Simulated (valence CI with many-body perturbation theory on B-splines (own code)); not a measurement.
**Th X: electric-dipole lines**

Method: valence CI with perturbative core correlation (CI+MBPT): three valence electrons over a frozen Dirac-Fock core [Xe] 4f14 5d10, a basis of 8 s, 8 p, 9 d, 9 f, 6 g, 3 h, 2 i functions for each j, with the one-electron correlation potential Σ1, the two-electron term Σ2, the three-electron term Σ3, Breit, model QED; selected CI, second order for the rest, scaled by the run's own slope (own B-spline code, finite nucleus).

No measured spectrum was set against this ion. As an estimate, levels hold to about 250 cm⁻¹ or 0.2 % of their energy and the worst to 1 %, as in measured heavy ions of charge 2 to 7; those with d or f electrons hold less well. The list stops below the first excitations out of the core.

Lines 51 to 100 of 203 in falling wavelength, among levels below 478870 cm⁻¹, chosen from the strongest by gf and those to the six lowest levels. Wavelengths and rates use the calculated energies, so an error of 600 cm⁻¹ moves a line at 76.11 nm by 0.46 % and its rate by three times that or more. Electric multipoles are in the length gauge, E1 and E2 with the static RPA response of the core. Weak lines are less certain than strong ones. Lines between different terms over intervals too small for the method are left out, as are lines whose strength nearly cancels. The highest levels of a list are the least certain.

Levels are named by their leading jj configuration (3d3/2^4 stands for four electrons in 3d with j = 3/2), which in mixed levels can hold well under half, so a name can repeat and another be missing. Letters in brackets count levels of one name in rising energy.

```tsv
λ vac (nm)	Upper	Lower	A (s⁻¹)	S (a.u.)
76.11	(6s 6p3/2^2) J=5/2	(5f7/2 6s^2) J=7/2	3.51e+08	4.58e-01
75.31	(5f7/2 6s 6p1/2) J=7/2 [a]	(5f7/2 6s^2) J=7/2	1.38e+05	2.34e-04
74.66	(6s 6p1/2 6d5/2) J=5/2 [a]	(5f7/2 6s 6p1/2) J=7/2 [c]	8.62e+07	1.06e-01
74.55	(6s 6p1/2 6d5/2) J=7/2	(6s^2 6d5/2) J=5/2	4.21e+08	6.88e-01
73.60	(6s 6p1/2 6d3/2) J=3/2 [a]	(6s 6p3/2^2) J=5/2	6.58e+07	5.18e-02
73.28	(6s 6p1/2 6d3/2) J=5/2	(5f5/2 6s 6p1/2) J=5/2 [b]	2.59e+08	3.02e-01
73.21	(6s^2 6d3/2) J=3/2	(5f5/2 6s^2) J=5/2	2.35e+08	1.82e-01
73.17	(6s 6p1/2 6d3/2) J=5/2	(5f7/2 6s 6p1/2) J=7/2 [b]	4.09e+08	4.74e-01
72.89	(6s 6p3/2^2) J=5/2	(5f5/2 6s^2) J=5/2	1.07e+08	1.23e-01
72.62	(6s 6p1/2 6d5/2) J=5/2 [b]	(6s^2 6d5/2) J=5/2	8.41e+07	9.54e-02
72.50	(5f7/2 6s 6p1/2) J=7/2 [b]	(5f7/2 6s^2) J=7/2	2.68e+08	4.03e-01
72.38	(5f5/2 6s 6p1/2) J=5/2 [b]	(5f7/2 6s^2) J=7/2	8.02e+06	9.01e-03
72.32	(6s 6p1/2 6d3/2) J=3/2 [b]	(5f7/2 6s 6p1/2) J=5/2	5.58e+07	4.17e-02
72.16	(5f7/2 6s 6p1/2) J=7/2 [a]	(5f5/2 6s^2) J=5/2	2.58e+08	3.83e-01
70.51	(6s 6p1/2 6d3/2) J=5/2	(5f7/2 6s 6p1/2) J=7/2 [a]	8.49e+08	8.81e-01
70.46	(6s 6p1/2 6d3/2) J=3/2 [a]	(5f5/2 6s 6p1/2) J=5/2 [a]	2.12e+09	1.47e+00
70.45	(6s 6p1/2 6d5/2) J=3/2	(5f7/2 6s 6p1/2) J=5/2	1.01e+09	6.95e-01
70.26	(6s 6p1/2 6d5/2) J=7/2	(5f7/2 6s 6p1/2) J=7/2 [c]	2.38e+08	3.26e-01
69.57	(5f7/2 6s 6p1/2) J=7/2 [b]	(5f5/2 6s^2) J=5/2	3.98e+08	5.28e-01
69.53	(6s 6p1/2 6d3/2) J=5/2	(6s^2 6d3/2) J=3/2	4.31e+08	4.29e-01
69.49	(6s 6p1/2 6d5/2) J=7/2	(5f7/2 6s 6p1/2) J=5/2	6.57e+06	8.71e-03
69.46	(5f5/2 6s 6p1/2) J=5/2 [b]	(5f5/2 6s^2) J=5/2	4.55e+08	4.51e-01
69.36	(5f7/2 6s 6p1/2) J=9/2	(5f7/2 6s^2) J=7/2	6.58e+08	1.08e+00
69.22	(6s 6p1/2 6d3/2) J=3/2 [b]	(5f5/2 6s 6p1/2) J=3/2	7.65e+08	5.01e-01
69.19	(6s 6p1/2 6d3/2) J=1/2	(5f5/2 6s 6p1/2) J=3/2	1.55e+09	5.07e-01
69.05	(6s 6p1/2 6p3/2) J=5/2	(6s^2 6p3/2) J=3/2	6.97e+08	6.79e-01
68.54	(6s 6p1/2 6d5/2) J=5/2 [b]	(5f7/2 6s 6p1/2) J=7/2 [c]	9.44e+08	9.00e-01
67.80	(6s 6p1/2 6d5/2) J=5/2 [b]	(5f7/2 6s 6p1/2) J=5/2	4.36e+08	4.03e-01
67.50	(6s 6p1/2 6d5/2) J=3/2	(5f5/2 6s 6p1/2) J=3/2	1.84e+07	1.12e-02
66.99	(6s 6p1/2 6d3/2) J=5/2	(5f5/2 6s 6p1/2) J=5/2 [a]	1.07e+08	9.56e-02
66.92	(6s 6p1/2 6d5/2) J=5/2 [a]	(5f5/2 6s 6p1/2) J=5/2 [b]	1.62e+07	1.44e-02
66.85	(6p1/2^2 6p3/2) J=3/2	(6s 6p1/2 6p3/2) J=1/2	6.16e+08	3.63e-01
66.82	(6s 6p1/2 6d5/2) J=5/2 [a]	(5f7/2 6s 6p1/2) J=7/2 [b]	8.71e+08	7.70e-01
66.02	(6s 6p1/2^2) J=1/2	(6s^2 6p1/2) J=1/2	1.51e+09	4.29e-01
65.92	(5f5/2 6s 6p1/2) J=3/2	(5f5/2 6s^2) J=5/2	2.26e+09	1.28e+00
65.86	(6s 6p1/2 6d5/2) J=7/2	(5f7/2 6s 6p1/2) J=9/2	1.39e+09	1.56e+00
65.75	(5f7/2 6s 6p1/2) J=5/2	(5f7/2 6s^2) J=7/2	1.76e+09	1.48e+00
65.71	(6s 6p1/2 6d3/2) J=3/2 [b]	(5f5/2 6s 6p1/2) J=5/2 [b]	1.14e+09	6.37e-01
65.08	(5f7/2 6s 6p1/2) J=7/2 [c]	(5f7/2 6s^2) J=7/2	1.02e+09	1.11e+00
65.07	(6s 6p1/2 6d5/2) J=5/2 [b]	(5f5/2 6s 6p1/2) J=3/2	1.74e+08	1.42e-01
64.59	(6s 6p1/2 6d5/2) J=5/2 [a]	(5f7/2 6s 6p1/2) J=7/2 [a]	1.34e+09	1.07e+00
64.15	(6s 6p1/2 6d5/2) J=3/2	(5f5/2 6s 6p1/2) J=5/2 [b]	3.38e+08	1.76e-01
64.15	(6p1/2^2 6p3/2) J=3/2	(6s 6p1/2 6p3/2) J=3/2 [b]	9.19e+08	4.79e-01
64.02	(6s 6p1/2 6d5/2) J=5/2 [a]	(6s 6p3/2^2) J=5/2	5.01e+07	3.89e-02
63.77	(6s 6p1/2 6d5/2) J=5/2 [a]	(6s^2 6d3/2) J=3/2	8.80e+06	6.76e-03
63.36	(6s 6p1/2 6d5/2) J=7/2	(5f5/2 6s 6p1/2) J=5/2 [b]	1.11e+08	1.12e-01
63.34	(5f7/2 6s 6p1/2) J=5/2	(5f5/2 6s^2) J=5/2	5.65e+07	4.25e-02
63.27	(6s 6p1/2 6d5/2) J=7/2	(5f7/2 6s 6p1/2) J=7/2 [b]	3.48e+08	3.48e-01
62.91	(6s 6p1/2 6d3/2) J=3/2 [b]	(6s 6p3/2^2) J=5/2	5.20e+07	2.55e-02
62.71	(5f7/2 6s 6p1/2) J=7/2 [c]	(5f5/2 6s^2) J=5/2	2.43e+08	2.36e-01
```

The calculation behind this took 3.3 min of wall time on one thread of Intel Xeon at 2.3 GHz. The host was shared with other jobs, which can slow a run.
